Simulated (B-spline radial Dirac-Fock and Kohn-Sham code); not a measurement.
# Fr⁶⁺: non-radiative channels of the 4f5/2 vacancy

System: Fr⁶⁺, configuration [Xe] 4f14 5d10 6s2 6p1.

Calculated with a B-spline atomic structure program, using a relativistic independent-particle model: LDA orbitals of the hole state, radiative multipoles to third order, Auger rates from the Coulomb interaction with a continuum orbital, Dirac-Fock energies. Kinetic energies are configuration averages from the vacuum level; the two-hole energies are estimated from single-hole states.

```
transition  kinetic energy (eV)  width (meV)  share (%)
   N6-O3P1                 5.32         3.13        4.7
   N6-O3P2                20.70        0.503        0.7
   N6-O3P3                28.05        0.341        0.5
   N6-O4O4                42.91         21.8       32.5
   N6-O4O5                47.90         31.5       47.0
   N6-O5O5                53.32         3.49        5.2
   N6-O4P1                90.24         2.07        3.1
   N6-O5P1                95.37        0.715        1.1
   N6-O4P2                105.7         1.16        1.7
   N6-O5P2                110.6        0.885        1.3
   N6-O4P3                112.8        0.938        1.4
   N6-O5P3                117.9        0.422        0.6
```

The listed channels hold 100 % of the non-radiative rate. Summed by principal shells, of 0.0671 eV in all: NOO 84.7 %, NOP 15.2 %.
